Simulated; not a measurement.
C₂H₂F₂HfO (`C#[C][Hf]([OH])([F])[F]`). Charge 0, multiplicity 1. Hf: def2 effective core potential.

| atom | x (Å) | y (Å) | z (Å) |
| --- | --- | --- | --- |
| C1 | 1.6375 | -1.9111 | 0.1280 |
| C2 | 0.7612 | -1.0711 | 0.1422 |
| Hf3 | -0.8431 | 0.4109 | 0.1935 |
| O4 | -0.2665 | 1.9470 | -0.7612 |
| F5 | -1.2217 | 0.8484 | 2.0066 |
| F6 | -2.3987 | -0.3357 | -0.6097 |
| H7 | 2.4075 | -2.6499 | 0.1158 |
| H8 | -0.0762 | 2.7615 | -1.2152 |

(1) List the harmonic frequencies (cm⁻¹, unscaled) at PBE0-D4/def2-TZVP. (Best estimate.)

(2) Is this a minimum?

(3) Give the ideal-gas thermochemistry at 298.15 K and 1 bar (rigid rotor, harmonic oscillator; point group Cs, symmetry number 1).

(4) Rotational constants (cm⁻¹)?

## Answers

(1) The calculation gave: 88, 91, 157, 169, 170, 200, 226, 229, 269, 432, 641, 650, 728, 743, 746, 2095, 3451, 4017.

(2) Yes, all 18 modes are real.

(3) Zero-point energy 90.3 kJ/mol; H(298) − E = 116.7 kJ/mol; entropy 399.9 J/(mol·K), of which translation 178.1, rotation 118.2, vibration 103.6; G(298) − E = -2.5 kJ/mol. Modes under 100 cm⁻¹ are hindered rotations or soft bends, so the harmonic entropy is rough.

(4) 0.09251, 0.05226, 0.05214.

Wall times of runs on this molecule (8 atoms): PBE0-D4/def2-TZVP relaxation, 40 s; PBE0-D4/def2-TZVP vibrational analysis, 1.8 min. They ran on 4 threads of Arm Neoverse V2. The hosts were shared, so the times are rough. The program was a development build.
